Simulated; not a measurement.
Reactions of `CC(F)=CC(F)F`.

Isolated molecules relaxed with PBE0-D4/def2-TZVP; ΔE leaves out vibrations. CCSD(T)/CBS adds triple-zeta CCSD(T) − MP2 to the extrapolated MP2 energy (def2 sets, frozen cores). This one scheme is used for every species. Double bonds are as drawn, so ΔE can hold a change between cis and trans. One conformer a species, not always the lowest.

Question: Order these by ΔE at CCSD(T)/CBS, lowest first. (Estimate.)
A. `C/C(F)=C/C(F)F` + H₂ → `C/C(F)=C/CF` + H–F
B. `C/C(F)=C/C(F)F` + `OC(F)(F)F` → `FC(F)OC(F)(F)F` + `C=C(C)F`
C. `C/C(F)=C/C(F)F` + H–F → `C/C(F)=C\F` + `FCF`
D. `C/C(F)=C/C(F)F` → `C/C=C/C(F)(F)F`
E. `C/C(F)=C/C(F)F` + `CC(F)CF` → `CC(F)(CF)C(F)F` + `C=C(C)F`

Answer: A (-67.6 kJ/mol), D (-39.7 kJ/mol), E (-5.3 kJ/mol), B (+28.6 kJ/mol), C (+86.0 kJ/mol).

Largest T1 diagnostic: 0.012, for `FC(F)OC(F)(F)F`.

Wall-clock times of runs on species here: PBE0-D4/def2-TZVP vibrational analysis (12 runs), 0.15 s to 3.7 min each. They ran on 2 to 4 threads of various AMD EPYC and Arm Neoverse processors (where recorded), plus one NVIDIA H100 GPU for one of the runs. Some shared hosts and GPUs; development build.
